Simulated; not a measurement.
Pu LXXI, 24 electrons, occupied as [Ar] 3d6.

Calculated with a radial shooting solver on a logarithmic mesh with Libxc functionals: scalar-relativistic Kohn-Sham, LDA (Slater exchange, Perdew-Wang correlation), spin-unpolarised, spherical densities, finite nucleus; Fermi nuclear charge, rms radius 5.8948 fm.

Energy parts (eV):
part                       energy
total                  -663216.79
kinetic                 807841.52
electron-nucleus      -1544558.81
Hartree                  81017.15
exchange-correlation     -7516.65

Orbitals (lengths in bohr, moments of r in powers of bohr; <r^-3> diverges for s and p1/2; r(max) is where P^2 peaks):
| orbital | occ. | eigenvalue (eV) | <r^4> | <r^-3> | r(max) |
|---|---|---|---|---|---|
| 1s | 2 | -127341.1 | 1.749e-07 | - | 0.007824 |
| 2s | 2 | -28151.48 | 0.00002321 | - | 0.04667 |
| 2p | 6 | -24144.73 | 0.00002133 | 52550 | 0.04005 |
| 3s | 2 | -10539.37 | 0.0007139 | - | 0.1298 |
| 3p | 6 | -9406.407 | 0.0008190 | 14100 | 0.1320 |
| 3d | 6 | -8551.757 | 0.0005849 | 1565 | 0.1067 |
| 4s | 0 | -5391.755 | 0.008858 | - | 0.2668 |
| 4p | 0 | -4950.180 | 0.01051 | 5403 | 0.2779 |
| 4d | 0 | -4606.234 | 0.009897 | 605.4 | 0.2678 |

The highest occupied level is 3d at -8551.8 eV. Summed over all electrons, <r^2> = 0.3222 bohr^2, which gives a Langevin (diamagnetic) susceptibility term of -0.255 x 10^-6 cm^3/mol. The electron density at the nucleus is 7.933e+06 e/bohr^3 (large components only). For comparison, the ionisation energy in NIST's Atomic Spectra Database is 8540 eV (theoretical). In exact Kohn-Sham theory the highest level is minus the ionisation energy; the functional's error, spin-orbit coupling or QED terms that a run lacks, the filling of open shells and the uncertainty of a tabulated value can all part the two. The density falls to 0.001 e/bohr^3 at r = 0.48 bohr.

Beside tabulated values, note that spin-unpolarised runs miss the spin-polarisation part of the exchange energy of open shells, and scalar-relativistic runs lack spin-orbit coupling.

Timing: the calculation behind this needed 0.1 s of wall time on one thread (processor not recorded).
